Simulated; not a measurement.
Consider the substitution at a C–Br bond: `CB(Cl)CBr` + H–F → `CB(Cl)CF` + HBr.

Isolated molecules relaxed with PBE0-D4/def2-TZVP; ΔE leaves out vibrations. CCSD(T)/CBS is the MP2 limit (def2-TZVPP, def2-QZVPP) plus CCSD(T) − MP2 in def2-TZVPP, frozen cores. This one scheme is used for every species. Functionals use def2-TZVPP. For Br outer-core shells are correlated without core-valence functions, which leaves a few kJ/mol of doubt a bond. Scalar relativity is left out up to krypton. Each species was taken in one conformer, which may not be the lowest.

```csv
level,ΔE (kJ/mol),difference from CCSD(T)/CBS
BLYP-D4,34.9,-15.5
r2SCAN0-D4,37.3,-13.1
PBE,32.8,-17.6
BLYP,22.5,-27.9
r2SCANh,34.0,-16.4
r2SCAN0,35.6,-14.8
CCSD(T)/def2-SVP,20.1,-30.3
SCS-MP2/def2-TZVPP,49.8,-0.6
HF/CBS(def2),19.1,-31.3
CCSD/CBS(def2),46.0,-4.4
CCSD(T)/CBS,50.4,0
```

Largest T1 diagnostic among the species: 0.011.

The D4 term adds +9.9 kJ/mol with B3LYP and +5.3 kJ/mol with PBE0; it sums over pairs of atoms, weighted by their polarisabilities, and B3LYP, whose exchange is more repulsive, gets the larger term. Leaving LDA and LC-ωPBE aside and taking each functional with its dispersion term where it has one, the values, not all of them listed here, spread over 19.5 kJ/mol, from CAM-B3LYP-D4 to PBE-QIDH.

B3LYP here is the variant with VWN-RPA as its local correlation; programs differ in this.

CCSD(T)/CBS has its own doubt, a few kJ/mol and more with outer-core shells, so smaller differences from it don't rank the levels.

Wall-clock times of runs on species here (2 to 10 atoms): BLYP-D4/def2-TZVPP single point (4 runs), 0.15 to 2.7 s each; PBE0-D4/def2-TZVP vibrational analysis (4 runs), 1.2 s to 3.4 min each. They ran on 2 to 4 threads of various AMD EPYC, Arm Neoverse and Intel Xeon processors (where recorded). Some hosts were shared with other jobs. The program was a development build.
